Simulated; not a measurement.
All-electron atom: Hg+ in [Xe] 4f14 5d10 6s1.

Method: scalar-relativistic Kohn-Sham, B86b exchange with PBE correlation, spin-polarised, spherical densities, point nucleus; open shells are filled with parallel spins first (spin-orbit coupling, left out, can overturn this in heavy ions); computed with a radial shooting solver on a logarithmic mesh with Libxc functionals.

Energy parts (hartree):
total: -19623.7114
kinetic: 22036.0899
electron-nucleus: -48867.5853
Hartree: 7579.2522
exchange-correlation: -371.4681

Orbitals (lengths in bohr, moments of r in powers of bohr; <r^-3> diverges for s and p1/2):
| orbital | occ. | eigenvalue (hartree) | <1/r> | <r^-3> | <r^4> |
|---|---|---|---|---|---|
| 1s up | 1 | -3057.691 | 97.67 | - | 3.987e-07 |
| 1s down | 1 | -3057.690 | 97.67 | - | 3.987e-07 |
| 2s up | 1 | -542.1791 | 22.91 | - | 0.00005816 |
| 2s down | 1 | -542.1789 | 22.91 | - | 0.00005816 |
| 2p up | 3 | -467.4789 | 20.28 | 26800 | 0.00004760 |
| 2p down | 3 | -467.4787 | 20.28 | 26800 | 0.00004760 |
| 3s up | 1 | -128.9155 | 8.490 | - | 0.002097 |
| 3s down | 1 | -128.9151 | 8.490 | - | 0.002097 |
| 3p up | 3 | -107.3379 | 7.721 | 6159 | 0.002319 |
| 3p down | 3 | -107.3375 | 7.721 | 6159 | 0.002319 |
| 3d up | 5 | -84.66422 | 7.260 | 759.1 | 0.001782 |
| 3d down | 5 | -84.66395 | 7.260 | 759.1 | 0.001782 |
| 4s up | 1 | -28.60682 | 3.644 | - | 0.04660 |
| 4s down | 1 | -28.60627 | 3.644 | - | 0.04660 |
| 4p up | 3 | -21.53446 | 3.284 | 1492 | 0.06247 |
| 4p down | 3 | -21.53379 | 3.285 | 1493 | 0.06247 |
| 4d up | 5 | -13.15021 | 2.947 | 161.4 | 0.08566 |
| 4d down | 5 | -13.14941 | 2.947 | 161.5 | 0.08565 |
| 4f up | 7 | -3.85666 | 2.534 | 31.71 | 0.1598 |
| 4f down | 7 | -3.85577 | 2.534 | 31.72 | 0.1597 |
| 5s up | 1 | -4.67728 | 1.505 | - | 1.208 |
| 5s down | 1 | -4.67633 | 1.505 | - | 1.205 |
| 5p up | 3 | -2.78021 | 1.278 | 259.0 | 2.268 |
| 5p down | 3 | -2.77816 | 1.279 | 259.4 | 2.247 |
| 5d up | 5 | -0.69821 | 0.8923 | 15.55 | 12.40 |
| 5d down | 5 | -0.68628 | 0.9004 | 15.87 | 11.81 |
| 6s up | 1 | -0.55566 | 0.5058 | - | 78.34 |
| 6s down | 0 | -0.52482 | 0.5065 | - | 79.32 |
| 6p up | 0 | -0.28586 | 0.3651 | 17.38 | 286.5 |
| 6p down | 0 | -0.25676 | 0.3606 | 16.79 | 310.2 |

The highest occupied level is 6s up at -15.120 eV. The density falls to 0.001 e/bohr^3 at r = 3.89 bohr. For comparison, the ionisation energy in NIST's Atomic Spectra Database is 18.757 eV (measured). In exact Kohn-Sham theory the highest level is minus the ionisation energy, but local and semilocal functionals leave it too shallow, through self-interaction and a potential that decays too fast; potentials with the right tail come closer. Spin moment in Bohr magnetons: 1. Summed over all electrons, <r^2> = 50.32 bohr^2, which gives a Langevin (diamagnetic) susceptibility term of -39.9 x 10^-6 cm^3/mol.

Timing: the calculation behind this took 0.44 s (wall time) on one thread (processor not recorded).
